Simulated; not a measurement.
The lawrencium ion Lr99+, 4 electrons, occupied as [He] 2s2. All-electron calculation, non-relativistic Kohn-Sham, LB94 model potential, spin-polarised, spherical densities, point nucleus; relativity is left out, which matters for an element this heavy. Program: a radial shooting solver on a logarithmic mesh with Libxc functionals.

Normalised radial functions P(r) = r R(r), r in bohr:

r	1s	2p
0.001046	1.9556	0.0221
0.001267	2.3161	0.0321
0.001535	2.7299	0.0465
0.00186	3.1989	0.0671
0.002254	3.7221	0.0966
0.002731	4.2939	0.1383
0.003283	4.8764	0.1943
0.003977	5.5010	0.2753
0.004819	6.1124	0.3870
0.005839	6.6687	0.5393
0.007075	7.1162	0.7431
0.008573	7.3928	1.0104
0.01031	7.4382	1.3361
0.01249	7.2046	1.7546
0.01513	6.6561	2.2506
0.01833	5.8071	2.8060
0.02221	4.7267	3.3800
0.02691	3.5370	3.9052
0.03261	2.3905	4.2909
0.0392	1.4635	4.4376
0.0475	0.7586	4.2800
0.05755	0.3288	3.7807
0.06973	0.1148	3.0017
0.08449	0.0308	2.0941
0.1024	0.0060	1.2488
0.1231	0.0009	0.6369
0.1491	0.0001	0.2520
0.1807	0.0000	0.0756

1s: eigenvalue -141207 eV, 0 radial nodes, <r> = 0.0146 bohr, 90 % of the charge inside 0.0260 bohr. 2p (empty): eigenvalue -34334 eV, 0 radial nodes, <r> = 0.0494 bohr, 90 % of the charge inside 0.0792 bohr.

Run time: the run behind this needed 0.06 s on one thread (processor not recorded).
